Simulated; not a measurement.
Species: Np IV. Configuration: [Rn] 5f4.

All-electron calculation, scalar-relativistic Kohn-Sham, LDA (Slater exchange, VWN5 correlation), spin-polarised, spherical densities, finite nucleus; open shells are filled with parallel spins first (spin-orbit coupling, left out, can overturn this in heavy ions); Fermi nuclear charge, rms radius 5.7436 fm. Program: a radial shooting solver on a logarithmic mesh with Libxc functionals.

Energy parts (hartree):
| part | energy |
|---|---|
| total | -28732.8170 |
| kinetic | 33886.4536 |
| electron-nucleus | -72757.0444 |
| Hartree | 10604.1166 |
| exchange-correlation | -466.3428 |

Orbitals (lengths in bohr, moments of r in powers of bohr; <r^-3> diverges for s and p1/2):
| orbital | occ. | eigenvalue (hartree) | <r> | <r^4> | <r^-3> | <1/r> |
|---|---|---|---|---|---|---|
| 1s up | 1 | -4371.712 | 0.01345 | 1.854e-07 | - | 124.9 |
| 1s down | 1 | -4371.712 | 0.01345 | 1.854e-07 | - | 124.9 |
| 2s up | 1 | -821.6719 | 0.05643 | 0.00002525 | - | 29.45 |
| 2s down | 1 | -821.6712 | 0.05643 | 0.00002525 | - | 29.45 |
| 2p up | 3 | -681.0305 | 0.05270 | 0.00002318 | 49690 | 24.48 |
| 2p down | 3 | -681.0299 | 0.05270 | 0.00002318 | 49690 | 24.48 |
| 3s up | 1 | -208.8753 | 0.1456 | 0.0008903 | - | 10.85 |
| 3s down | 1 | -208.8614 | 0.1456 | 0.0008903 | - | 10.85 |
| 3p up | 3 | -169.9184 | 0.1500 | 0.001068 | 12100 | 9.454 |
| 3p down | 3 | -169.9041 | 0.1500 | 0.001068 | 12100 | 9.454 |
| 3d up | 5 | -136.4991 | 0.1365 | 0.0008252 | 1333 | 8.763 |
| 3d down | 5 | -136.4876 | 0.1365 | 0.0008251 | 1333 | 8.763 |
| 4s up | 1 | -54.20275 | 0.3150 | 0.01791 | - | 4.741 |
| 4s down | 1 | -54.19231 | 0.3150 | 0.01791 | - | 4.741 |
| 4p up | 3 | -41.47177 | 0.3397 | 0.02498 | 3202 | 4.161 |
| 4p down | 3 | -41.46214 | 0.3397 | 0.02497 | 3201 | 4.161 |
| 4d up | 5 | -28.80682 | 0.3522 | 0.03129 | 322.1 | 3.759 |
| 4d down | 5 | -28.79629 | 0.3522 | 0.03126 | 322.1 | 3.760 |
| 4f up | 7 | -15.44537 | 0.3474 | 0.03544 | 72.30 | 3.418 |
| 4f down | 7 | -15.43052 | 0.3473 | 0.03534 | 72.31 | 3.419 |
| 5s up | 1 | -12.82784 | 0.6531 | 0.3185 | - | 2.149 |
| 5s down | 1 | -12.77943 | 0.6521 | 0.3165 | - | 2.153 |
| 5p up | 3 | -8.85879 | 0.7360 | 0.5275 | 769.9 | 1.850 |
| 5p down | 3 | -8.79693 | 0.7346 | 0.5236 | 774.5 | 1.855 |
| 5d up | 5 | -4.72641 | 0.8627 | 1.078 | 63.17 | 1.536 |
| 5d down | 5 | -4.65101 | 0.8608 | 1.072 | 63.67 | 1.540 |
| 5f up | 4 | -1.03604 | 1.337 | 9.206 | 6.485 | 0.9873 |
| 5f down | 0 | -0.95911 | 1.362 | 10.39 | 6.363 | 0.9757 |
| 6s up | 1 | -2.72144 | 1.427 | 7.339 | - | 0.9246 |
| 6s down | 1 | -2.64415 | 1.435 | 7.538 | - | 0.9187 |
| 6p up | 3 | -1.74914 | 1.738 | 16.64 | 130.2 | 0.7431 |
| 6p down | 3 | -1.68850 | 1.757 | 17.47 | 125.8 | 0.7337 |
| 6d up | 0 | -0.84965 | 2.468 | 71.82 | 6.613 | 0.5109 |
| 6d down | 0 | -0.81680 | 2.521 | 78.65 | 6.144 | 0.4982 |
| 7s up | 0 | -0.82772 | 3.169 | 172.2 | - | 0.4017 |
| 7s down | 0 | -0.80834 | 3.212 | 182.2 | - | 0.3958 |

The highest occupied level is 5f up at -28.192 eV. Spin moment in Bohr magnetons: 4. The electron density at the nucleus is 7.433e+06 e/bohr^3 (large components only).

Time and hardware: the calculation behind this needed 0.36 s of wall time on one thread (processor not recorded).
